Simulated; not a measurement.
All-electron atom: the antimony ion Sb3+ in [Ar] 3d10 4s2 4p5.5 4d10 5s2 5d0.5 (fractional occupations, a model configuration). Calculated with a radial shooting solver on a logarithmic mesh with Libxc functionals: scalar-relativistic Kohn-Sham, exchange-only LDA, spin-polarised, spherical densities, point nucleus; open shells are filled with parallel spins first (spin-orbit coupling, left out, can overturn this in heavy ions).

X-ray form factor f0, the Fourier transform of the density (f0(0) = 48):

sin(theta)/lambda (1/angstrom)  f0 (electrons)
0.05                                    47.379
0.1                                     45.709
0.15                                    43.391
0.2                                     40.776
0.25                                    38.088
0.3                                     35.461
0.4                                     30.685
0.5                                     26.741
0.6                                     23.645
0.8                                     19.437
1                                       16.673
1.25                                    13.840
1.5                                     11.302
2                                        7.629

The calculation behind this needed 0.19 s on one thread (processor not recorded).
